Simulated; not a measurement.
Results of a calculation; reference values are marked as such.
Ar3+, configuration [Ne] 3s2 3p3.

Code: a radial shooting solver on a logarithmic mesh with Libxc functionals. Model: non-relativistic Kohn-Sham, r2SCAN, spin-polarised, spherical densities, point nucleus; open shells are filled with parallel spins first; meta-GGA in the generalised Kohn-Sham scheme.

Energy parts (eV):
| part | energy |
|---|---|
| total | -14270.385 |
| kinetic | 14256.761 |
| electron-nucleus | -33275.566 |
| Hartree | 5554.027 |
| exchange-correlation | -805.607 |

Orbitals (lengths in bohr, moments of r in powers of bohr; <r^-3> diverges for s and p1/2):
orbital  occ.  eigenvalue (eV)      <r^4>  <r^-3>
1s up       1        -3171.904  0.0002572       -
1s down     1        -3170.819  0.0002569       -
2s up       1        -348.3603    0.07427       -
2s down     1        -347.7881    0.07340       -
2p up       3        -281.6669    0.06510   125.7
2p down     3        -280.4663    0.06424   125.2
3s up       1         -68.6691      5.663       -
3s down     1         -62.3469      6.097       -
3p up       3         -52.3916      7.990   13.85
3p down     0         -46.4258      8.797   13.45
3d up       0         -28.6220      17.80   1.007
3d down     0         -23.3995      19.00   1.004
4s up       0         -20.0152      189.6       -

The highest occupied level is 3p up at -52.392 eV. The density falls to 0.001 e/bohr^3 at r = 2.95 bohr. Summed over all electrons, <r^2> = 12.02 bohr^2, which gives a Langevin (diamagnetic) susceptibility term of -9.52 x 10^-6 cm^3/mol. The electron density at the nucleus is 3849 e/bohr^3. Spin moment in Bohr magnetons: 3. Virial ratio -V/T = 2.00096.

Timing: the run behind this took 0.11 s of wall time on one thread of Arm Neoverse V1. The host was shared, so the time is rough.
